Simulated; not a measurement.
Basis-set extrapolation for CH6AlNO (PBE0-D4/def2-TZVP geometry, frozen core, the Gaussian-basis code of the program). Multiplicity 1, RHF reference.

```tsv
	def2-TZVPP	def2-QZVPP
HF	-412.720962	-412.736678
MP2 correlation	-0.709335	-0.761013
CCSD(T) correlation	-0.768993	not run
```

Energies in hartree. Use E(X) = E(∞) + A·exp(−7.88·√X) for Hartree–Fock and E(X) = E(∞) + B·X^(−2.97) for correlation, with X = 3 and 4, and add CCSD(T) minus MP2 of the smaller set to the MP2 limit.

Q: What is the CCSD(T) energy at the basis-set limit?

A: HF limit: -412.736678 + (-0.015716) × 0.13774 = -412.73884. MP2 limit: -0.761013 + (-0.051678) × 0.74074 = -0.79929. Higher-order term: -0.768993 − (-0.709335) = -0.05966. Total: -413.59779 hartree, 283.1 kJ/mol below CCSD(T)/def2-TZVPP.

Wall-clock time of a run on this molecule: PBE0-D4/def2-TZVP vibrational analysis, 2.2 min. It ran on 2 threads of Arm Neoverse V2. Shared host; development build.
